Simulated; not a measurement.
Values are calculated unless marked as measured or tabulated.
Question: All-electron atom: Fr81+ in [He] 2s2 2p2. Code: a radial shooting solver on a logarithmic mesh with Libxc functionals. Model: scalar-relativistic Kohn-Sham, SCAN, spin-polarised, spherical densities, finite nucleus; open shells are filled with parallel spins first (spin-orbit coupling, left out, can overturn this in heavy ions); meta-GGA in the generalised Kohn-Sham scheme; Fermi nuclear charge, rms radius 5.6951 fm. Some entries of the table are withheld. Estimate them.

orbital,occ.,eigenvalue (eV),r(max) (bohr)
1s up,1,-111456.3,(1)
1s down,1,-111387.1,(2)
2s up,1,-27461.28,0.05155
2s down,1,-27347.98,0.05162
2p up,2,(3),(4)

Answer: 
(1) 1s up r(max) (bohr): 0.008944
(2) 1s down r(max) (bohr): 0.008941
(3) 2p up eigenvalue (eV): -24715.97
(4) 2p up r(max) (bohr): 0.04307

The calculation behind this took 0.08 s on one thread (processor not recorded).
